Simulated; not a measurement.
Ionisation ladder of curium, from Cm44+ to Cm65+. Each ion is in the ground configuration listed by NIST, and IE = E(next ion) - E(this ion). All-electron calculation, Dirac Kohn-Sham, BLYP, spin-unpolarised, spherical densities, finite nucleus; open shells fill j = l - 1/2 first; Fermi nuclear charge, rms radius 5.8153 fm. Program: a radial shooting solver on a logarithmic mesh with Libxc functionals.

| species | configuration | E (hartree) | IE, Delta-SCF (eV) | -e(HOMO) (eV) | HOMO | <r> HOMO (bohr) | IE, NIST (eV) | kind | error (eV) |
|---|---|---|---|---|---|---|---|---|---|
| Cm44+ | [Kr] 4d10 4f6 | -30160.0586 | 2188.3 | 2149.3 | 4f5/2 | 0.288 | 2160 | theory | +28.3 |
| Cm45+ | [Kr] 4d10 4f5 | -30079.6417 | 2266.8 | 2227.3 | 4f5/2 | 0.286 | 2240 | theory | +26.8 |
| Cm46+ | [Kr] 4d10 4f4 | -29996.3395 | 2346.3 | 2306.4 | 4f5/2 | 0.283 | 2320 | theory | +26.3 |
| Cm47+ | [Kr] 4d10 4f3 | -29910.1144 | 2426.9 | 2386.4 | 4f5/2 | 0.281 | 2410 | theory | +16.9 |
| Cm48+ | [Kr] 4d10 4f2 | -29820.9292 | 2508.4 | 2467.5 | 4f5/2 | 0.278 | 2490 | theory | +18.4 |
| Cm49+ | [Kr] 4d10 4f1 | -29728.7468 | 2591.0 | 2549.5 | 4f5/2 | 0.276 | 2580 | theory | +11.0 |
| Cm50+ | [Kr] 4d10 | -29633.5306 | 2978.3 | 2940.4 | 4d5/2 | 0.302 | 2976 | theory | +2.3 |
| Cm51+ | [Kr] 4d9 | -29524.0805 | 3054.4 | 3016.2 | 4d5/2 | 0.300 | 3050 | theory | +4.4 |
| Cm52+ | [Kr] 4d8 | -29411.8337 | 3131.1 | 3092.6 | 4d5/2 | 0.299 | 3125 | theory | +6.1 |
| Cm53+ | [Kr] 4d7 | -29296.7693 | 3208.3 | 3169.6 | 4d5/2 | 0.297 | 3207 | theory | +1.3 |
| Cm54+ | [Kr] 4d6 | -29178.8665 | 3286.1 | 3247.1 | 4d5/2 | 0.296 | 3284 | theory | +2.1 |
| Cm55+ | [Kr] 4d5 | -29058.1050 | 3364.4 | 3325.2 | 4d5/2 | 0.294 | 3360 | theory | +4.4 |
| Cm56+ | [Kr] 4d4 | -28934.4647 | 3519.3 | 3478.8 | 4d3/2 | 0.285 | 3515 | theory | +4.3 |
| Cm57+ | [Kr] 4d3 | -28805.1313 | 3600.7 | 3559.9 | 4d3/2 | 0.284 | 3593 | theory | +7.7 |
| Cm58+ | [Kr] 4d2 | -28672.8077 | 3682.6 | 3641.6 | 4d3/2 | 0.282 | 3679 | theory | +3.6 |
| Cm59+ | [Kr] 4d1 | -28537.4743 | 3765.0 | 3723.7 | 4d3/2 | 0.281 | 3758 | theory | +7.0 |
| Cm60+ | [Kr] | -28399.1119 | 4085.9 | 4046.4 | 4p3/2 | 0.293 | 4078 | theory | +7.9 |
| Cm61+ | [Ar] 3d10 4s2 4p5 | -28248.9593 | 4164.9 | 4125.3 | 4p3/2 | 0.292 | 4156 | theory | +8.9 |
| Cm62+ | [Ar] 3d10 4s2 4p4 | -28095.9027 | 4244.1 | 4204.5 | 4p3/2 | 0.291 | 4239 | theory | +5.1 |
| Cm63+ | [Ar] 3d10 4s2 4p3 | -27939.9350 | 4323.4 | 4283.8 | 4p3/2 | 0.290 | 4317 | theory | +6.4 |
| Cm64+ | [Ar] 3d10 4s2 4p2 | -27781.0517 | 4811.3 | 4767.6 | 4p1/2 | 0.263 | 4791 | theory | +20.3 |
| Cm65+ | [Ar] 3d10 4s2 4p1 | -27604.2392 | 4898.9 | 4855.1 | 4p1/2 | 0.262 | 4880 | theory | +18.9 |

Reference values: NIST Atomic Spectra Database (exp. = measured, semi-emp. = semi-empirical, theory = theoretical value adopted there). The ionisation energy per charge of the ion left behind rises most, in proportion, at Cm50+ ([Kr] 4d10), from 51.819 to 58.398 eV. Spin polarisation and multiplet splitting are left out, so open shells lie too high by an amount that depends on their filling.

Beside tabulated values, note that spin-unpolarised runs miss the spin-polarisation part of the exchange energy of open shells.

Run times: 23 timed runs behind this took 0.1 to 0.17 s of wall time each (median 0.13 s), on one thread (processor not recorded).
